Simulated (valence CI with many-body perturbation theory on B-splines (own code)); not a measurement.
# Bk32+: electric-dipole lines

Level of theory: configuration interaction combined with many-body perturbation theory (CI+MBPT): five valence electrons over a frozen Dirac-Fock core [Kr] 4d10 4f14, a basis of 9 s, 9 p, 8 d, 6 f, 3 g, 1 h functions for each j, with the one-electron correlation potential Σ1 (screened to all orders), the two-electron term Σ2, the three-electron term Σ3, Breit, model QED; selected single and double excitations, second order for the rest (own B-spline code, finite nucleus).

The last digits are not significant, and no measured levels were compared; by estimate large intervals hold to a few tenths of a per cent, small ones and those within an open d or f shell to about a per cent. The list stops below the first excitations out of the core.

Lines 1 to 22 of 22 in falling wavelength, among levels below 1688400 cm⁻¹, chosen from the strongest by gf and those to the six lowest levels. Wavelengths and rates use the calculated energies. Electric multipoles are in the length gauge, E1 and E2 with the static RPA response of the core. Weak lines are less certain than strong ones. Lines between different terms over intervals too small for the method are left out, as are lines whose strength nearly cancels. The highest levels of a list are the least certain.

Levels are named by their leading jj configuration (3d3/2^4 stands for four electrons in 3d with j = 3/2), which in mixed levels can hold well under half, so a name can repeat and another be missing.

```
λ vac (Å)                       Upper                       Lower   A (s⁻¹)  log gf  Branch %
    815.2        (5s^2 5p3/2^3) J=3/2  (5s 5p1/2^2 5p3/2^2) J=3/2  1.33e+06   -3.27       6.2
    766.9        (5s^2 5p3/2^3) J=3/2  (5s 5p1/2^2 5p3/2^2) J=1/2  4.53e+05   -3.80       2.1
    737.2  (5s^2 5p1/2^2 5d3/2) J=3/2  (5s^2 5p1/2 5p3/2^2) J=1/2  5.75e+04   -4.73       0.0
    577.0  (5s^2 5p1/2^2 5d3/2) J=3/2  (5s^2 5p1/2 5p3/2^2) J=5/2  2.69e+06   -3.27       0.0
    494.1  (5s^2 5p1/2^2 5d3/2) J=3/2  (5s^2 5p1/2 5p3/2^2) J=3/2  1.14e+05   -4.78       0.0
    477.5        (5s^2 5p3/2^3) J=3/2  (5s 5p1/2^2 5p3/2^2) J=5/2  9.93e+05   -3.87       4.6
    285.7  (5s^2 5p1/2^2 5d5/2) J=5/2  (5s^2 5p1/2 5p3/2^2) J=5/2  2.87e+07   -2.68       0.0
    263.8  (5s^2 5p1/2^2 5d5/2) J=5/2  (5s^2 5p1/2 5p3/2^2) J=3/2  2.86e+07   -2.75       0.0
    218.0        (5s^2 5p3/2^3) J=3/2  (5s^2 5p1/2^2 5d5/2) J=5/2  4.78e+05   -4.87       2.2
    166.9  (5s 5p1/2^2 5p3/2^2) J=5/2  (5s^2 5p1/2 5p3/2^2) J=5/2  8.81e+09   -0.66       4.1
    159.1  (5s 5p1/2^2 5p3/2^2) J=5/2  (5s^2 5p1/2 5p3/2^2) J=3/2  1.25e+10   -0.55       5.7
    157.4        (5s^2 5p3/2^3) J=3/2  (5s^2 5p1/2^2 5d3/2) J=3/2  1.26e+06   -4.73       5.9
    156.1  (5s 5p1/2^2 5p3/2^2) J=1/2  (5s^2 5p1/2 5p3/2^2) J=1/2  2.77e+10   -0.69       7.2
    154.2  (5s 5p1/2^2 5p3/2^2) J=3/2  (5s^2 5p1/2 5p3/2^2) J=1/2  9.21e+06   -3.88       0.0
    145.8  (5s 5p1/2^2 5p3/2^2) J=3/2  (5s^2 5p1/2 5p3/2^2) J=5/2  3.32e+10   -0.37       4.3
    141.4  (5s 5p1/2^2 5p3/2^2) J=1/2  (5s^2 5p1/2 5p3/2^2) J=3/2  8.35e+07   -3.30       0.0
    139.8  (5s 5p1/2^2 5p3/2^2) J=3/2  (5s^2 5p1/2 5p3/2^2) J=3/2  1.05e+10   -0.91       1.4
    103.3  (5s^2 5p1/2^2 5d3/2) J=3/2  (5s^2 5p1/2^2 5p3/2) J=3/2  2.51e+10   -0.79     100.0
    87.38  (5s^2 5p1/2^2 5d5/2) J=5/2  (5s^2 5p1/2^2 5p3/2) J=3/2  2.83e+11    0.29     100.0
    71.75  (5s 5p1/2^2 5p3/2^2) J=5/2  (5s^2 5p1/2^2 5p3/2) J=3/2  1.96e+11   -0.04      90.2
    67.90  (5s 5p1/2^2 5p3/2^2) J=1/2  (5s^2 5p1/2^2 5p3/2) J=3/2  3.54e+11   -0.31      92.7
    67.55  (5s 5p1/2^2 5p3/2^2) J=3/2  (5s^2 5p1/2^2 5p3/2) J=3/2  7.33e+11    0.30      94.4
```

The calculation behind this took 2.9 min of wall time on one thread of Arm Neoverse V1. The host was shared with other jobs.
